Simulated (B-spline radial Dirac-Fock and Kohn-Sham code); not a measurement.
## Fm⁷⁶⁺: scattering cross sections and density moments

System: the Fm⁷⁶⁺ ion, configuration [Ar] 3d6.

Input of the calculation (task.json; shells as n, l, electrons):

```json
{"items": [{
  "Z": 100,
  "q": 76,
  "cfg": [[1, 0, 2], [2, 0, 2], [2, 1, 6], [3, 0, 2], [3, 1, 6], [3, 2, 6]],
  "A": 257,
  "rrms": 5.8852,
  "do": ["scatter"],
  "s": [0.0, 0.05, 0.1, 0.15, 0.2, 0.25, 0.3, 0.35, 0.4, 0.45, 0.5, 0.6, 0.7, 0.8, 0.9, 1.0, 1.1, 1.2, 1.4, 1.6, 1.8, 2.0, 2.5, 3.0, 3.5, 4.0, 5.0, 6.0],
  "pz": [0, 0.1, 0.2, 0.3, 0.4, 0.5, 0.6, 0.8, 1.0, 1.2, 1.4, 1.6, 1.8, 2.0, 2.5, 3.0, 4.0, 5.0, 7.0, 10.0, 15.0, 20.0, 30.0, 40.0, 60.0, 100.0],
  "hv_scatter": [1000, 5000, 8047.8, 10000, 30000, 50000, 100000, 1000000]
}]}
```

Launch: `python xray_run.py task.json out`

Level of theory: Dirac-Fock densities; a radial atomic solver.

| Property | Result |
| --- | --- |
| Sum of ⟨r⟩ | 2.131 bohr |
| Sum of ⟨r²⟩ | 0.2710 bohr² |
| Sum of ⟨1/r⟩ | 694.79 per bohr |
| Langevin diamagnetic susceptibility | -0.215 × 10⁻⁶ cm³/mol |
| Lamb shielding (α²/3)Σ⟨1/r⟩ | 12330 ppm |

Coherent scattering is the Thomson cross section weighted by f₀², without anomalous dispersion; incoherent scattering is Klein-Nishina weighted by S. The Lamb formula is the non-relativistic shielding expression. Electron correlation is left out. A dash stands where the photon energy is too low for the impulse approximation behind that column.

```tsv
hν (keV)	coherent (b)	incoherent (b)	incoherent per electron (b)
1	383.0	–	–
5	378.1	–	–
8.0478	370.1	–	–
10	363.3	–	–
30	253.2	–	–
50	156.7	–	–
100	64.24	6.450	0.269
1000	1.268	4.842	0.202
```

Incoherent scattering overtakes coherent scattering between 100 and 1000 keV.
